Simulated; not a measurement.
Input (CAM-B3LYP/def2-TZVPD):

Input:
```yaml
crystal:
  periodic: [false, false, false]
  atoms:
    - {symbol: C, position_ang: [3.11326571, 0.14954287, -0.08124591]}
    - {symbol: C, position_ang: [1.78748662, -0.42601301, 0.41762549]}
    - {symbol: C, position_ang: [0.56009803, 0.23708908, -0.20525635]}
    - {symbol: C, position_ang: [-0.77908281, -0.31435423, 0.27151064]}
    - {symbol: C, position_ang: [-2.03191807, 0.37024336, -0.37131236]}
    - {symbol: O, position_ang: [-3.19506019, -0.10216955, 0.03684895]}
    - {symbol: H, position_ang: [3.20417429, 0.03554581, -1.16536467]}
    - {symbol: H, position_ang: [3.97605337, -0.34183615, 0.37951201]}
    - {symbol: H, position_ang: [3.18138251, 1.21880918, 0.13921465]}
    - {symbol: H, position_ang: [1.73579525, -0.32707519, 1.50780067]}
    - {symbol: H, position_ang: [1.75842817, -1.50209168, 0.21231375]}
    - {symbol: H, position_ang: [0.62019035, 0.13877398, -1.29726365]}
    - {symbol: H, position_ang: [0.59753031, 1.31519760, -0.00022533]}
    - {symbol: H, position_ang: [-0.86930234, -0.20557939, 1.35979613]}
    - {symbol: H, position_ang: [-0.84652172, -1.38826372, 0.05585521]}
    - {symbol: H, position_ang: [-1.83666055, 0.28974363, -1.49612697]}
    - {symbol: H, position_ang: [-1.85968495, 1.48508394, -0.17823249]}
basis:
  gaussian:
    orbitals: def2-TZVPD
hamiltonian:
  xc: {name: CAM-B3LYP}
total_charge: -1
output: {forces: true}
```

Output:

```
Functional definition: CAM-B3LYP
integrals: 0.37 GiB planned
1615 factors; their error is unknown
integrals: 0.42 GiB planned
786 factors; integrals over basis functions are off by at most 2.3e-5 eV
0.46 GiB of the device are held for the grids
2.16 GiB of device memory are held for the factors and their scratch space
mean field: 2.42 GiB planned
mean field evaluation 1: about -7403.4018 eV, gradient 5.7e1 eV
mean field evaluation 2: about -7270.6925 eV, gradient 1.6e2 eV
mean field evaluation 4: about -7409.1837 eV, gradient 2.2e1 eV
mean field evaluation 8: about -7410.5105 eV, gradient 4.7e-1 eV
mean field evaluation 16: about -7410.4684 eV, gradient 1.3e-3 eV
mean field -7410.46838781 eV, -272.3296902563 hartree, gradient 8.3e-5 eV, S^2 0.000000; 0 other end points of the search recorded, 0 dependent functions left out
the calculation of the forces begins
reference -7410.46855356 eV, -272.3296963472 hartree; 25, 25 occupied and 299, 299 virtual orbitals, 1615 factors
Total energy: -7410.46855356 eV, -272.3296963472 hartree
Atom 0 at     3.113266     0.149543    -0.081246 Å, force    -0.093488    -0.026028     0.021974 eV/Å
Atom 1 at     1.787487    -0.426013     0.417625 Å, force     0.012919     0.045445    -0.040994 eV/Å
Atom 2 at     0.560098     0.237089    -0.205256 Å, force    -0.017687    -0.019412     0.017298 eV/Å
Atom 3 at    -0.779083    -0.314354     0.271511 Å, force    -0.081863     0.053852    -0.050275 eV/Å
Atom 4 at    -2.031918     0.370243    -0.371312 Å, force     0.630067     0.186774    -0.158398 eV/Å
Atom 5 at    -3.195060    -0.102170     0.036849 Å, force    -0.181979    -0.043607     0.036373 eV/Å
Atom 6 at     3.204174     0.035546    -1.165365 Å, force    -0.004680     0.000926     0.039552 eV/Å
Atom 7 at     3.976053    -0.341836     0.379512 Å, force    -0.050942     0.017250    -0.016536 eV/Å
Atom 8 at     3.181383     1.218809     0.139215 Å, force    -0.003904    -0.039349    -0.004852 eV/Å
Atom 9 at     1.735795    -0.327075     1.507801 Å, force    -0.000512     0.000246    -0.042264 eV/Å
Atom 10 at     1.758428    -1.502092     0.212314 Å, force    -0.001317     0.042071     0.003850 eV/Å
Atom 11 at     0.620190     0.138774    -1.297264 Å, force     0.003409     0.000276     0.040944 eV/Å
Atom 12 at     0.597530     1.315198    -0.000225 Å, force     0.004197    -0.040656    -0.004185 eV/Å
Atom 13 at    -0.869302    -0.205579     1.359796 Å, force     0.005284    -0.005337    -0.042062 eV/Å
Atom 14 at    -0.846522    -1.388264     0.055855 Å, force     0.004384     0.041427     0.009497 eV/Å
Atom 15 at    -1.836661     0.289744    -1.496127 Å, force    -0.113763    -0.012470     0.199193 eV/Å
Atom 16 at    -1.859685     1.485084    -0.178232 Å, force    -0.110124    -0.201408    -0.009115 eV/Å
Dipole moment:     2.517350     0.018646     0.027068 e Å
```

It need not be the lowest isomer of its formula. Whether it binds its extra electron was not tested at this geometry.
